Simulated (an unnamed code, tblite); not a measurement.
Redistribution: C2H4F2 + CH2ClI → C2H4FI + CH2ClF

Species: C2H4F2 (1,1-difluoroethane) `CC(F)F`, singlet; CH2ClI `ClCI`, singlet; C2H4FI `CC(F)I`, singlet; CH2ClF (chlorofluoromethane) `FCCl`, singlet. The partners trade F for I; both sit on C, so the bond types are kept.

Shapes, held fixed at every level: PBE0-D4/def2-TZVP. Programs: unnamed code, tblite 0.8.0. The zero-point and thermal change to 298 K, harmonic and unscaled (PBE0-D4/def2-TZVP), is +0.5 kJ/mol.

Estimate ΔH(298 K) of this reaction.

The highest level, CCSD(T)/def2-TZVPP, gives ΔH(298 K) = +33.7 kJ/mol; the levels span +19.1 to +39.1. The column of differences is taken from that level and isn't an error. No measured value is set beside it here. For atoms past krypton def2 sets carry core potentials with scalar relativity. Outer-core shells of I are correlated, in sets that cover them unevenly. Core time is wall time times threads, on shared x86 and Arm servers, and rough.

```tsv
level	kind	ΔH(298 K) (kJ/mol)	less CCSD(T)/def2-TZVPP	core time (sum over the molecules)
GFN2-xTB	semi-empirical	+19.1	-14.6	–
r2SCAN-D4/def2-TZVPP	meta-GGA	+29.1	-4.6	36 s
B3LYP-D4/def2-TZVPP	global hybrid	+29.3	-4.4	27 s
BHLYP-D4/def2-TZVPP	global hybrid	+34.2	+0.5	24 s
wB97X-V/def2-TZVPP	range-separated hybrid	+32.7	-1.0	54 s
MP2/def2-TZVPP	perturbation theory	+34.8	+1.1	–
CCSD(T)/def2-SVP	coupled cluster or CI	+37.8	+4.1	25 s
CCSD/def2-SVP	coupled cluster or CI	+39.1	+5.4	–
CCSD(T)/def2-TZVPP	coupled cluster or CI	+33.7	0.0	9 min
```

Time and hardware: 42 timed runs behind this, on 1 to 4 threads of various Arm Neoverse and Intel Xeon processors (where recorded). Of these: PBE0-D4/def2-TZVP vibrational analysis in the unnamed code (4 runs, 5 to 8 atoms), 9.5 s to 2.4 min each on 2 to 4 threads. Each time covers all that its run computed. Some hosts were shared, and the unnamed code was a development build.
